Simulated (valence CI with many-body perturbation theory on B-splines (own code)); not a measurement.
## Forbidden lines of Rg XXX

Calculated by configuration interaction combined with many-body perturbation theory (CI+MBPT): four valence electrons over a frozen Dirac-Fock core [Xe] 4f14 5d10, a basis of 7 s, 7 p, 7 d, 7 f, 4 g, 2 h functions for each j, with the one-electron correlation potential Σ1 (screened to all orders), the two-electron term Σ2, the three-electron term Σ3, Breit, model QED; selected single and double excitations, second order for the rest, scaled by the run's own slope (own B-spline code, finite nucleus).

The last digits are not significant, and no measured levels were compared; by estimate large intervals hold to a few tenths of a per cent, small ones and those within an open d or f shell to about a per cent. The start configuration was taken from a lighter ion of the sequence.

Lines 51 to 100 of 120 in falling wavelength, among levels below 39.529 eV, chosen from the decays that carry over 1 % of a level's rate. Wavelengths and rates use the calculated energies. Weak lines are less certain than strong ones. Lines between different terms over intervals too small for the method are left out, as are lines whose strength nearly cancels. Where a level lies close to another of its J and parity, the split of strength between their lines is uncertain.

Levels are named by their leading jj configuration (3d3/2^4 stands for four electrons in 3d with j = 3/2), which in mixed levels can hold well under half, so a name can repeat and another be missing. Letters in brackets count levels of one name in rising energy.

```csv
λ vac (nm),Upper,Lower,Type,A (s⁻¹),Branch %
190.6,(5f5/2^2 5f7/2^2) J=3 [a],(5f5/2^3 5f7/2) J=2 [b],M1,4.47e+02,3.3
190.4,(5f5/2^2 5f7/2 6s) J=5 [a],(5f5/2^3 6s) J=5,M1,1.39e+02,1.8
188.0,(5f5/2^3 5f7/2) J=2 [a],(5f5/2^4) J=2,M1,2.06e+03,99.1
184.8,(5f5/2^2 5f7/2^2) J=7 [a],(5f5/2^3 5f7/2) J=6 [a],M1,3.24e+03,64.1
184.8,(5f5/2^2 5f7/2^2) J=4 [b],(5f5/2^3 5f7/2) J=5 [b],M1,4.16e+02,4.6
182.4,(5f5/2^2 5f7/2^2) J=8 [a],(5f5/2^3 5f7/2) J=7,M1,1.40e+03,32.9
180.8,(5f5/2^3 5f7/2) J=3 [b],(5f5/2^4) J=2,M1,4.55e+03,91.9
180.4,(5f5/2^3 5f7/2) J=5 [c],(5f5/2^3 5f7/2) J=6 [a],M1,6.61e+01,1.5
178.8,(5f5/2^2 5f7/2^2) J=2 [a],(5f5/2^3 5f7/2) J=3 [b],M1,1.63e+03,5.2
178.5,(5f5/2^2 5f7/2^2) J=4 [a],(5f5/2^3 5f7/2) J=3 [b],M1,9.39e+01,1.2
177.1,(5f5/2^2 5f7/2^2) J=1 [a],(5f5/2^3 5f7/2) J=2 [b],M1,2.60e+03,13.5
175.4,(5f5/2^2 5f7/2^2) J=5 [b],(5f5/2^3 5f7/2) J=5 [b],M1,1.69e+03,8.0
173.7,(5f5/2^2 5f7/2^2) J=2 [b],(5f5/2^3 5f7/2) J=2 [b],M1,7.18e+02,1.2
173.4,(5f5/2^2 5f7/2 6s) J=3 [c],(5f5/2^3 6s) J=2 [b],M1,1.76e+03,1.2
169.8,(5f5/2^2 5f7/2^2) J=2 [a],(5f5/2^3 5f7/2) J=3 [a],M1,1.01e+03,3.2
169.5,(5f5/2^2 5f7/2^2) J=6 [b],(5f5/2^3 5f7/2) J=5 [b],M1,1.47e+03,23.1
169.5,(5f5/2^2 5f7/2^2) J=4 [a],(5f5/2^3 5f7/2) J=3 [a],M1,1.78e+03,22.4
168.4,(5f5/2^2 5f7/2 6s) J=2 [b],(5f5/2^3 6s) J=2 [a],M1,1.33e+03,1.4
168.3,(5f5/2^2 5f7/2^2) J=2 [c],(5f5/2^3 5f7/2) J=2 [b],M1,3.06e+03,9.5
166.0,(5f5/2^2 5f7/2^2) J=3 [a],(5f5/2^3 5f7/2) J=2 [a],M1,4.00e+03,29.5
165.4,(5f5/2^2 6s^2) J=4,(5f5/2^3 5f7/2) J=4 [a],M1,1.46e+03,5.3
164.0,(5f5/2^3 5f7/2) J=2 [b],(5f5/2^4) J=2,M1,8.43e+02,95.0
163.7,(5f5/2^2 5f7/2^2) J=3 [a],(5f5/2^3 5f7/2) J=3 [a],M1,2.41e+03,17.8
163.6,(5f5/2^3 5f7/2) J=5 [c],(5f5/2^3 5f7/2) J=4 [a],M1,3.32e+02,7.6
162.7,(5f5/2^2 5f7/2 6s) J=3 [b],(5f5/2^3 6s) J=2 [a],M1,2.33e+03,1.4
160.1,(5f5/2^2 5f7/2 6s) J=1 [a],(5f5/2^3 6s) J=1,M1,2.74e+03,4.8
159.7,(5f5/2^3 5f7/2) J=4 [a],(5f5/2^4) J=4,M1,4.05e+03,97.3
159.1,(5f5/2^2 5f7/2^2) J=6 [a],(5f5/2^3 5f7/2) J=5 [a],M1,8.58e+03,91.5
157.2,(5f5/2^2 5f7/2^2) J=5 [a],(5f5/2^3 5f7/2) J=6 [a],M1,2.23e+02,2.3
154.3,(5f5/2^2 5f7/2 6s) J=5 [a],(5f5/2^3 6s) J=4,M1,5.36e+03,71.0
153.0,(5f5/2^2 5f7/2^2) J=2 [b],(5f5/2^3 5f7/2) J=2 [a],M1,1.66e+03,2.8
152.4,(5f5/2^2 5f7/2^2) J=2 [a],(5f5/2^3 5f7/2) J=1 [a],M1,4.94e+03,15.7
151.4,(5f5/2^2 5f7/2^2) J=9,(5f5/2^3 5f7/2) J=8,M1,3.54e+03,99.4
151.1,(5f5/2^2 5f7/2^2) J=2 [b],(5f5/2^3 5f7/2) J=3 [a],M1,8.71e+02,1.5
148.9,(5f5/2^2 5f7/2^2) J=2 [c],(5f5/2^3 5f7/2) J=2 [a],M1,4.07e+02,1.3
147.4,(5f5/2^2 5f7/2^2) J=4 [b],(5f5/2^3 5f7/2) J=3 [b],M1,1.27e+03,14.1
147.0,(5f5/2^2 5f7/2^2) J=2 [c],(5f5/2^3 5f7/2) J=3 [a],M1,3.32e+02,1.0
145.2,(5f5/2^2 5f7/2^2) J=4 [a],(5f5/2^3 5f7/2) J=4 [a],M1,4.07e+03,51.1
144.3,(5f5/2^2 5f7/2^2) J=5 [a],(5f5/2^3 5f7/2) J=4 [a],M1,4.42e+03,45.0
142.3,(5f5/2^3 5f7/2) J=6 [b],(5f5/2^3 5f7/2) J=5 [a],M1,3.05e+02,8.6
142.3,(5f5/2^2 5f7/2 6s) J=5 [b],(5f5/2^3 6s) J=5,M1,3.18e+03,14.7
141.7,(5f5/2^2 5f7/2^2) J=8 [b],(5f5/2^3 5f7/2) J=7,M1,1.80e+03,94.1
141.2,(5f5/2^2 5f7/2^2) J=4 [b],(5f5/2^3 5f7/2) J=3 [a],M1,1.49e+03,16.7
141.0,(5f5/2^2 5f7/2^2) J=3 [a],(5f5/2^3 5f7/2) J=4 [a],M1,2.80e+02,2.1
139.3,(5f5/2^2 5f7/2^2) J=1 [a],(5f5/2^3 5f7/2) J=1 [a],M1,2.86e+03,14.8
138.0,(5f5/2^2 5f7/2 6s) J=0,(5f5/2^3 6s) J=1,M1,2.40e+03,3.3
138.0,(5f5/2^3 5f7/2) J=3 [a],(5f5/2^4) J=4,M1,1.29e+03,75.9
136.5,(5f5/2^2 6s^2) J=4,(5f5/2^3 5f7/2) J=5 [a],M1,5.77e+02,2.1
135.3,(5f5/2^3 5f7/2) J=5 [c],(5f5/2^3 5f7/2) J=5 [a],M1,1.87e+02,4.3
132.5,(5f5/2^3 5f7/2) J=3 [b],(5f5/2^4) J=4,M1,3.85e+02,7.8
```

Run time: the calculation behind this took 3.7 min of wall time on one thread of Intel Xeon at 2.3 GHz. The host was shared with other jobs, which can slow a run.
